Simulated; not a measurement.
Complexes of Ti with 0 d electrons: binding per atom (eV) at several levels, gas phase, relaxed structures. Binding counts from free atoms in the multiplicity of their measured ground term, without zero-point energy. Names give formal oxidation states. A dash marks a value that wasn't run or was left out as unsound. The structures are stationary points that may keep the symmetry of their start. Correlated methods freeze inner cores and use unrestricted references for open shells. Remarks come from the PBE and PBE0 runs and from stability tests at other levels; not every state was tested.

```json
{"species": "TiHF3", "state": "singlet", "geometry": "PBE-D4/def2-TZVP", "PBE0-D4/def2-SVP": "4.22", "PBE0-D4/def2-TZVP": "4.20", "PBE0-D4/def2-TZVPD": "4.21", "MP2/def2-TZVP": "4.35", "remarks": "–"}
{"species": "Ti(NH2)Cl3 (TiNCl3H2)", "state": "singlet", "geometry": "r2SCAN-D4/def2-SVP", "PBE0-D4/def2-SVP": "3.65", "PBE0-D4/def2-TZVP": "3.65", "PBE0-D4/def2-TZVPD": "3.65", "MP2/def2-TZVP": "–", "remarks": "–"}
{"species": "TiO2", "state": "singlet", "geometry": "PBE-D4/def2-TZVP", "PBE0-D4/def2-SVP": "4.29", "PBE0-D4/def2-TZVP": "4.28", "PBE0-D4/def2-TZVPD": "4.29", "MP2/def2-TZVP": "4.92", "remarks": "–"}
{"species": "TiCp2Me(OMe) (C12H16OTi)", "state": "singlet", "geometry": "r2SCAN-D4/def2-SVP", "PBE0-D4/def2-SVP": "4.78", "PBE0-D4/def2-TZVP": "4.71", "PBE0-D4/def2-TZVPD": "–", "MP2/def2-TZVP": "4.66", "remarks": "restricted SCF unstable in HF"}
{"species": "Ti(OH)4 (TiO4H4)", "state": "singlet", "geometry": "PBE-D4/def2-SVP", "PBE0-D4/def2-SVP": "4.20", "PBE0-D4/def2-TZVP": "4.19", "PBE0-D4/def2-TZVPD": "4.20", "MP2/def2-TZVP": "–", "remarks": "–"}
{"species": "TiCp(NH2)3 (C5H11N3Ti)", "state": "singlet", "geometry": "B3LYP-D4/def2-SVP", "PBE0-D4/def2-SVP": "4.39", "PBE0-D4/def2-TZVP": "4.36", "PBE0-D4/def2-TZVPD": "4.36", "MP2/def2-TZVP": "4.28", "remarks": "–"}
{"species": "cis-TiCl2(guanMe)2 (C10H24Cl2N6Ti)", "state": "singlet", "geometry": "r2SCAN-D4/def2-SVP", "PBE0-D4/def2-SVP": "4.23", "PBE0-D4/def2-TZVP": "4.17", "PBE0-D4/def2-TZVPD": "–", "MP2/def2-TZVP": "–", "remarks": "–"}
{"species": "TiBr2Cl2", "state": "singlet", "geometry": "PBE-D4/def2-SVP", "PBE0-D4/def2-SVP": "3.39", "PBE0-D4/def2-TZVP": "3.40", "PBE0-D4/def2-TZVPD": "3.40", "MP2/def2-TZVP": "3.55", "remarks": "–"}
{"species": "Ti(NCO)4 (TiC4N4O4)", "state": "singlet", "geometry": "PBE-D4/def2-SVP", "PBE0-D4/def2-SVP": "5.85", "PBE0-D4/def2-TZVP": "5.77", "PBE0-D4/def2-TZVPD": "–", "MP2/def2-TZVP": "5.83", "remarks": "–"}
{"species": "TiBr4", "state": "singlet", "geometry": "PBE0-D4/def2-SVP", "PBE0-D4/def2-SVP": "3.18", "PBE0-D4/def2-TZVP": "3.18", "PBE0-D4/def2-TZVPD": "3.18", "MP2/def2-TZVP": "3.36", "remarks": "–"}
```

Estimate the column for PBE-D4/def2-SVP.

TiHF3 4.66; Ti(NH2)Cl3 (TiNCl3H2) 3.91; TiO2 5.09; TiCp2Me(OMe) (C12H16OTi) 4.89; Ti(OH)4 (TiO4H4) 4.49; TiCp(NH2)3 (C5H11N3Ti) 4.54; cis-TiCl2(guanMe)2 (C10H24Cl2N6Ti) 4.35; TiBr2Cl2 3.73; Ti(NCO)4 (TiC4N4O4) 6.32; TiBr4 3.50.

Run times: 84 timed runs behind this (inputs of 3 to 43 atoms) took 0.4 s to 3 min of wall time each (median 6.5 s), on 2 to 4 threads of various AMD EPYC, Arm Neoverse and Intel Xeon processors, plus one NVIDIA H100 GPU for 22 of the runs. For example: PBE-D4/def2-TZVP relaxation (2 runs, 3 to 5 atoms), 2.6 to 2.9 s each on 4 threads; PBE0-D4/def2-SVP single point (11 runs, 3 to 43 atoms), 0.55 to 39 s each on 2 to 4 threads, plus one NVIDIA H100 GPU for 2 of the runs; PBE0-D4/def2-TZVP single point (32 runs, 3 to 43 atoms), 0.95 to 82 s each on 2 to 4 threads, plus one NVIDIA H100 GPU for 11 of the runs; r2SCAN-D4/def2-SVP relaxation (3 runs, 7 to 43 atoms), 22 s to 3 min each on 2 to 4 threads, plus one NVIDIA H100 GPU for 2 of the runs. This isn't a like-for-like benchmark. The hosts and some GPUs were shared with other jobs. The program was a development build.
